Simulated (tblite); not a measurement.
Parent: `[CH2:1]=[CH:2][C:3](=[CH2:4])[C:5](=[CH2:6])[CH2:7][CH2:8][F:9]` with C1–C2–C3–C4 175°, C2–C3–C5–C6 -65°, C3–C5–C7–C8 -69°, C5–C7–C8–F9 177°, C8H11F.

Structures optimised with GFN2-xTB, isolated species. One conformer each, not checked by frequencies here.

```
coordinate of the parent    value
                   C1=C2  1.328 Å
                   C2–C3  1.458 Å
                   C3=C4  1.334 Å
                   C3–C5  1.484 Å
                   C5=C6  1.325 Å
                   C5–C7  1.504 Å
                   C7–C8  1.526 Å
                   C8–F9  1.374 Å
                C1–C2–C3   125.6°
                C2–C3–C4   120.6°
                C2–C3–C5   118.9°
                C4–C3–C5   120.5°
                C3–C5–C6   121.9°
                C3–C5–C7   115.7°
                C6–C5–C7   122.4°
                C5–C7–C8   110.0°
                C7–C8–F9   110.3°
```

**Question.** In one relative the bonds that all share with the parent change as follows (parent's numbers): C1–C2 0.000, C2–C3 -0.003, C3–C4 -0.001, C3–C5 +0.003, C5–C6 +0.009, C5–C7 -0.050, C7–C8 -0.198, C8–F9 -0.033 Å. Which is it?
A. `[CH2:1]=[CH:2][C:3](=[CH2:4])[C:5](=[CH2:6])/[CH:7]=[CH:8]\[F:9]` with C1–C2–C3–C4 -179°, C2–C3–C5–C6 75°, C3–C5–C7–C8 11°
B. `[CH2:1]=[CH:2][C:3](=[CH2:4])[C:5](=[CH2:6])[C@H:7]([CH3:8])[CH2:9][F:10]` with C1–C2–C3–C4 -167°, C2–C3–C5–C6 -86°, C3–C5–C7–C8 64°, C5–C7–C9–F10 -173°
C. `[CH2:1]=[C:2](/[CH:3]=[CH:4]\[F:5])[C:6](=[CH2:7])[CH2:8][CH2:9][F:10]` with C1–C2–C3–C4 165°, C1–C2–C6–C7 117°, C2–C6–C8–C9 -73°, C6–C8–C9–F10 178°

**Answer.** A. The changes in all of them (Å):

```json
{"SMILES": "C=CC(=C)C(=C)[C@H](C)CF", "C1–C2": "-0.001", "C2–C3": "0.000", "C3–C4": "-0.001", "C3–C5": "+0.002", "C5–C6": "-0.001", "C5–C7": "+0.008", "C7–C8": "+0.003", "C8–F9": "+0.001"}
{"SMILES": "C=CC(=C)C(=C)/C=C\\F", "C1–C2": "0.000", "C2–C3": "-0.003", "C3–C4": "-0.001", "C3–C5": "+0.003", "C5–C6": "+0.009", "C5–C7": "-0.050", "C7–C8": "-0.198", "C8–F9": "-0.033"}
{"SMILES": "C=C(/C=C\\F)C(=C)CCF", "C1–C2": "0.000", "C2–C3": "-0.001", "C3–C4": "+0.001", "C3–C5": "0.000", "C5–C6": "-0.001", "C5–C7": "-0.001", "C7–C8": "0.000", "C8–F9": "+0.001"}
```

Atoms are paired thus: C=CC(=C)C(=C)[C@H](C)CF: C1 = C1, C2 = C2, C3 = C3, C4 = C4, C5 = C5, C6 = C6, C7 = C7, C8 = C9, F9 = F10; C=CC(=C)C(=C)/C=C\F: C1 = C1, C2 = C2, C3 = C3, C4 = C4, C5 = C5, C6 = C6, C7 = C7, C8 = C8, F9 = F9; C=C(/C=C\F)C(=C)CCF: C1 = C4, C2 = C3, C3 = C2, C4 = C1, C5 = C6, C6 = C7, C7 = C8, C8 = C9, F9 = F10.

All values are computed, not measured.

Cost: 4 timed runs behind this (GFN2-xTB geometry optimisation; inputs of 18 to 23 atoms) took 1.3 to 1.6 s of wall time each, on one thread of Intel Xeon at 2.5 GHz. The hosts were shared, so the times are rough.
